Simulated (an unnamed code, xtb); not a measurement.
# Relative energy of two isomers of CH5BFSi

Structure a: `C[SiH]BF`, a doublet. Structure b: `FBC[SiH2]`, a doublet. Both are isolated molecules in the gas phase, relaxed with PBE0-D3(BJ)/def2-SVP; the shapes shown needn't be the lowest conformers.

a (Å):

```xyz
9

C     1.3829   -0.0301   -1.2890
B    -0.6680   -1.0250    1.2487
F     0.2306   -1.8493    1.7888
Si   -0.2462    0.0114   -0.3595
H     2.0839   -0.7120   -0.7853
H    -1.7527   -0.9365    1.7845
H    -1.2659    0.9242   -0.9516
H     1.8412    0.9706   -1.3331
H     1.2418   -0.3786   -2.3243
```

b (Å):

```csv
atom,x (Å),y (Å),z (Å)
C,-1.2116,0.9452,1.8095
B,-0.5145,1.6585,0.6214
F,-1.2462,2.1961,-0.3494
Si,-1.2456,-0.8841,1.3112
H,0.6894,1.7167,0.4922
H,-0.6295,1.0098,2.7413
H,-2.2473,1.2817,1.9713
H,-1.9888,-1.0989,0.0305
H,0.1327,-1.4566,1.2065
```

Runs give these differences E(b) − E(a): GFN2-xTB +0.108 eV; HF/STO-3G −0.333 eV (at GFN2-xTB geometries); r2SCAN-D4/def2-SVP −0.266 eV (at GFN2-xTB geometries).

Task: Which of the two would you expect CCSD(T)/def2-SVP + ΔMP2/def2-TZVPP electronic energies to favour?

Result: Structure b; the calculation gives E(b) − E(a) = −0.255 eV.

Level by level:

```
                             level              geometry  E(b) − E(a) (eV)  departure from the last row (eV)  job, with rough time for the two
                          GFN2-xTB              GFN2-xTB              +0.108                            +0.363                      optimisation
                         HF/STO-3G              GFN2-xTB              −0.333                            −0.078              single point, 0.28 s
                r2SCAN-D4/def2-SVP              GFN2-xTB              −0.266                            −0.012               single point, 4.6 s
              PBE0-D3(BJ)/def2-SVP  PBE0-D3(BJ)/def2-SVP              −0.214                            +0.041                optimisation, 61 s
                       HF/def2-SVP  PBE0-D3(BJ)/def2-SVP              −0.436                            −0.182           part of the CCSD(T) run
                      MP2/def2-SVP  PBE0-D3(BJ)/def2-SVP              −0.382                            −0.128           part of the CCSD(T) run
                  CCSD(T)/def2-SVP  PBE0-D3(BJ)/def2-SVP              −0.325                            −0.071                      single point
CCSD(T)/def2-SVP + ΔMP2/def2-TZVPP  PBE0-D3(BJ)/def2-SVP              −0.255                                                  single point, 29 s
```

As drawn, b has 1 C–B, 1 Si–H in place of 1 B–Si, 1 C–H.

GFN2-xTB puts the two in the other order. The largest departure from CCSD(T)/def2-SVP + ΔMP2/def2-TZVPP is that of GFN2-xTB, 0.363 eV. The last row adds to CCSD(T) the change of the MP2 difference between the two basis sets, here +0.071 eV.

With harmonic frequencies from PBE0-D3(BJ)/def2-SVP (ideal gas, rigid rotor, one conformer each, 298.15 K, 1 atm): on the last row, ΔE + ΔZPE = −0.295, ΔH = −0.309, ΔG = −0.273 eV.

Open shells are spin-unrestricted. The correlated steps freeze 8 core orbitals. Mirror images aren't counted in ΔG. Codes used: unnamed code, xtb 6.7.1; the last row on 2 threads of Arm Neoverse V1 on a shared host.
